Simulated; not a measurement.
Basis-set series for C₂H₇FSi₂ (`FC=C([SiH3])[SiH3]`). Charge 0, multiplicity 1. The structure was optimised at the PBE0-D4/def2-TZVP level.

Z-matrix (Å, degrees):
```
Si
C 1 1.860
H 1 1.486 2 110.4
H 1 1.488 2 109.3 3 -120.4
H 1 1.487 2 110.4 3 119.2
C 2 1.326 1 116.5 3 119.9
Si 2 1.866 1 120.4 3 -60.1
F 6 1.338 2 123.5 1 180.0
H 6 1.088 2 126.3 1 -0.0
H 7 1.487 2 108.6 1 56.5
H 7 1.482 2 112.3 1 177.9
H 7 1.487 2 108.8 1 -60.6
```

```
functional       basis  functions  energy (Eh)  HOMO (eV)  LUMO (eV)
   PBE0-D4    def2-SVP        113   -758.46559      -7.89      -0.55
   PBE0-D4  def2-QZVPP        521   -758.90703      -7.97      -0.76
   ωB97M-V    def2-SVP        113   -758.77453     -10.05       1.64
   ωB97M-V  def2-QZVPP        521   -759.22298     -10.17       1.31
```

Question: Give the rows for def2-TZVPP. (An estimate is asked.)

Answer: Computed: 
| functional | basis | functions | energy (Eh) | HOMO (eV) | LUMO (eV) |
| --- | --- | --- | --- | --- | --- |
| PBE0-D4 | def2-TZVPP | 275 | -758.87787 | -7.96 | -0.71 |
| ωB97M-V | def2-TZVPP | 275 | -759.19594 | -10.15 | 1.40 |

Positive LUMOs are unbound and depend on the basis.

Wall times of runs on this molecule (12 atoms): PBE0-D4/def2-SVP single point, 1.1 s; PBE0-D4/def2-QZVPP single point, 10 s; wB97M-V/def2-TZVPP single point, 14 s; PBE0-D4/def2-TZVP vibrational analysis, 3 min. They ran on 4 threads of Arm Neoverse V1. The hosts were shared with other jobs. The program was a development build.
